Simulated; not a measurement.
Results of a calculation; reference values are marked as such.
All-electron atom: neutral curium in [Rn] 5f7 6d1 7s2. Code: a radial shooting solver on a logarithmic mesh with Libxc functionals. Model: Dirac Kohn-Sham, PBE, spin-unpolarised, spherical densities, finite nucleus; open shells are shared between the two j in proportion to 2j + 1; Fermi nuclear charge, rms radius 5.8153 fm.

Radial electron density D(r) = 4 pi r^2 rho(r):

| r (bohr) | D(r) (e/bohr) |
|---|---|
| 0.001216 | 36.84 |
| 0.001702 | 54.39 |
| 0.002381 | 77.24 |
| 0.003332 | 104.1 |
| 0.004662 | 130.5 |
| 0.006524 | 149.0 |
| 0.009203 | 151.6 |
| 0.01288 | 140.0 |
| 0.01802 | 133.5 |
| 0.02522 | 153.9 |
| 0.03529 | 184.7 |
| 0.04938 | 176.7 |
| 0.0691 | 152.3 |
| 0.09669 | 177.1 |
| 0.1353 | 166.4 |
| 0.1893 | 116.8 |
| 0.2649 | 135.2 |
| 0.3708 | 93.19 |
| 0.5188 | 47.98 |
| 0.726 | 40.08 |
| 1.016 | 22.67 |
| 1.422 | 12.49 |
| 2.005 | 5.257 |
| 2.806 | 1.848 |
| 3.927 | 0.8481 |
| 5.495 | 0.2743 |
| 7.689 | 0.03971 |
| 10.76 | 0.002171 |

D(r) has 4 maxima, at r = 0.00810, 0.0395, 0.111, 0.271 bohr, and minima at 0.0170, 0.0697, 0.195 bohr, inside which lie 2.10, 10.85, 30.23 electrons.

Run time: the run behind this needed 0.23 s of wall time on one thread of Arm Neoverse V2. The host was shared, so the time is rough.
